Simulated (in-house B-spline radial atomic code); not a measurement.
The outermost shell (largest non-relativistic mean radius) with and without relativity; Dirac values are averaged over j. Computed with a radial B-spline atomic code at the basis-set limit: non-relativistic Hartree-Fock and Dirac-Hartree-Fock, averages of the configuration (point nuclei without relativity, finite nuclei with it).

For ions that NIST doesn't list, the configuration is carried over from the isoelectronic series.

```csv
ion,configuration,outermost shell,radius non-relativistic (bohr),radius Dirac (bohr),radius change (%),level non-relativistic (eV),level Dirac (eV),spin-orbit splitting (eV)
N5+,1s2,1s,0.22647,0.22629,-0.080783,-552.169,-552.5,-
P5+,[He] 2s2 2p6,?,?,?,?,?,?,?
As5+,[Ar] 3d10,?,?,?,?,?,?,?
Sb5+,[Kr] 4d10,4d,0.99462,0.99982,0.52242,-101.299,-100.18,1.3705
Bi5+,[Xe] 4f14 5d10,5d,1.1768,1.1864,0.82029,-91.394,-89.333,3.3084
Mc5+,[Rn] 5f14 6d9 7s1,7s,2.3436,1.8667,-20.348,-54.996,-71.531,-
```

(1) Fill in the row of P5+.

(2) Fill in the row of As5+.

Results:

(1) outermost shell: 2s; radius non-relativistic (bohr): 0.51344; radius Dirac (bohr): 0.51148; radius change (%): -0.38198; level non-relativistic (eV): -278.973; level Dirac (eV): -280.1.

(2) outermost shell: 3d; radius non-relativistic (bohr): 0.65433; radius Dirac (bohr): 0.65638; radius change (%): 0.31345; level non-relativistic (eV): -124.043; level Dirac (eV): -123.26; spin-orbit splitting (eV): 0.80646.

Cost: 12 timed runs behind this needed 0.01 to 1.9 s of wall time each (median 0.2 s), on one thread (processor not recorded).
